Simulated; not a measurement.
Reactions of Cl3H3OSi2, SMILES `O[SiH](Cl)[SiH](Cl)Cl`.

Program: an electronic-structure code. Geometries: PBE0-D4/def2-TZVP. ΔE: electronic, gas phase. CCSD(T)/CBS is the MP2 limit (def2-TZVPP, def2-QZVPP) plus CCSD(T) − MP2 in def2-TZVPP, frozen cores. This one scheme is used for every species. Functionals use def2-TZVPP. B3LYP here is the variant with VWN-RPA as its local correlation; programs differ in this. Open shells (•) are unrestricted, without spin–orbit coupling. Elements past krypton have def2 core potentials. For Br, Cd, In, Sn outer-core shells are correlated without core-valence functions, which leaves a few kJ/mol of doubt a bond. Scalar relativity is left out up to krypton. One conformer a species, not always the lowest.

```csv
reaction,ωB97X-V (eV),B3LYP-D4 (eV),HF/CBS(def2) (eV)
`O[SiH](Cl)[SiH](Cl)Cl` + `[OH][InH][Br]` → `O[SiH2][SiH](Cl)Cl` + `[OH][In]([Cl])[Br]`,0.03,0.03,-0.15
`O[SiH](Cl)[SiH](Cl)Cl` + `O[Si](O)(F)F` → `O[SiH](Cl)O[Si](O)(F)F` + `Cl[SiH2]Cl`,-1.48,-1.47,-1.83
`O[SiH](Cl)[SiH](Cl)Cl` + `[NH2][Sn]([NH2])([NH2])[F]` → `O[Si@H](Cl)[Si@H](F)Cl` + `[NH2][Sn]([NH2])([NH2])[Cl]`,-0.67,-0.71,-0.86
`O[SiH](Cl)[SiH](Cl)Cl` + NH₃ → `N[SiH](O)Cl` + `Cl[SiH2]Cl`,-0.81,-0.75,-1.10
`O[SiH](Cl)[SiH](Cl)Cl` → `Cl[SiH]Cl`• + `O[SiH]Cl`•,3.46,3.21,2.41
`O[SiH](Cl)[SiH](Cl)Cl` + `C[SiH](O)F` → `O[Si@H](Cl)C[Si@@H](O)F` + `Cl[SiH2]Cl`,-0.33,-0.26,-0.40
`O[SiH](Cl)[SiH](Cl)Cl` + `O[Si@H](F)[Si@H](O)F` → `O[Si@H](Cl)[Si@@H](O)F` + `O[SiH](F)[SiH](Cl)Cl`,-0.07,-0.07,-0.06
`O[SiH](Cl)[SiH](Cl)Cl` + `C[O][Cd][OH]` → `CO[Si@H](Cl)[Si@H](O)Cl` + `[OH][Cd][Cl]`,-1.38,-1.34,-1.73
`O[SiH](Cl)[SiH](Cl)Cl` → `O[Si]Cl` + `Cl[SiH2]Cl`,1.39,1.24,1.09
`O[SiH](Cl)[SiH](Cl)Cl` → `O[SiH]` + `Cl[SiH](Cl)Cl`,2.06,1.96,1.79
```

Question: Give the CCSD(T)/CBS values in the same order. (Estimate.)

Answer: The calculation gave: 0.01, -1.51, -0.70, -0.82, 3.47, -0.34, -0.07, -1.38, 1.30, 1.96 eV.

Largest T1 diagnostic: 0.017, for `C[O][Cd][OH]`.

Wall times of runs on species here (4 to 13 atoms): PBE0-D4/def2-TZVPP single point (25 runs), 0.3 to 11 s each on 2 to 8 threads, plus one NVIDIA H100 GPU for 3 of the runs; PBE0-D4/def2-TZVP vibrational analysis (20 runs), 6 s to 3.6 min each on 2 to 8 threads, plus one NVIDIA H100 GPU for one of the runs. They ran on various AMD EPYC and Arm Neoverse processors (where recorded). Some hosts and some GPUs were shared, and the program was a development build.
